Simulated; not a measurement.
The numbers below are computed, except where a source is named.
Mo, 42 electrons, occupied as [Kr] 4d4.75 5s1 5p0.25 (fractional occupations, a model configuration).

Code: a radial shooting solver on a logarithmic mesh with Libxc functionals. Model: Dirac Kohn-Sham, exchange-only LDA, spin-unpolarised, spherical densities, finite nucleus; open shells fill j = l - 1/2 first; Fermi nuclear charge, rms radius 4.4091 fm.

Energy parts (hartree):
part                   energy
total             -4041.05624
kinetic            4191.82468
electron-nucleus  -9772.96116
Hartree            1655.51854
exchange           -115.43830

Orbitals (lengths in bohr, moments of r in powers of bohr; r(90%) holds 90 % of the orbital's charge):
\begin{tabular}{lrrrrrr}
orbital & occ. & eigenvalue (hartree) & <r^4> & <r^2> & <1/r> & r(90%) \\ \hline
1s1/2 & 2 & -727.0251 & 7.235e-06 & 0.001672 & 43.50 & 0.0631 \\
2s1/2 & 2 & -102.6599 & 0.001339 & 0.02786 & 9.899 & 0.238 \\
2p1/2 & 2 & -94.50560 & 0.0008882 & 0.02101 & 9.883 & 0.214 \\
2p3/2 & 4 & -90.59679 & 0.0009943 & 0.02238 & 9.411 & 0.220 \\
3s1/2 & 2 & -17.43573 & 0.06948 & 0.2116 & 3.384 & 0.635 \\
3p1/2 & 2 & -14.33105 & 0.07187 & 0.2095 & 3.287 & 0.642 \\
3p3/2 & 4 & -13.68707 & 0.07901 & 0.2200 & 3.172 & 0.657 \\
3d3/2 & 4 & -8.17607 & 0.08253 & 0.2061 & 2.985 & 0.662 \\
3d5/2 & 6 & -8.05406 & 0.08510 & 0.2094 & 2.955 & 0.667 \\
4s1/2 & 2 & -2.35404 & 2.947 & 1.390 & 1.240 & 1.61 \\
4p1/2 & 2 & -1.46890 & 4.645 & 1.698 & 1.116 & 1.81 \\
4p3/2 & 4 & -1.37601 & 5.172 & 1.789 & 1.081 & 1.86 \\
4d3/2 & 4 & -0.13553 & 59.21 & 4.937 & 0.7011 & 3.29 \\
4d5/2 & 0.75 & -0.12792 & 64.13 & 5.113 & 0.6906 & 3.35 \\
5s1/2 & 1 & -0.14220 & 372.0 & 14.79 & 0.3599 & 5.41 \\
5p1/2 & 0.25 & -0.03215 & 2620 & 35.90 & 0.2384 & 8.72 \\
5p3/2 & 0 & -0.02879 & 3128 & 39.07 & 0.2286 & 9.11 \\
\end{tabular}

The highest occupied level is 5p1/2 at -0.875 eV. The density falls to 0.001 e/bohr^3 at r = 4.80 bohr. The electron density at the nucleus is 9.046e+04 e/bohr^3. Summed over all electrons, <r^2> = 64.67 bohr^2, which gives a Langevin (diamagnetic) susceptibility term of -51.2 x 10^-6 cm^3/mol.

Cost: the calculation behind this needed 0.18 s on one thread (processor not recorded).
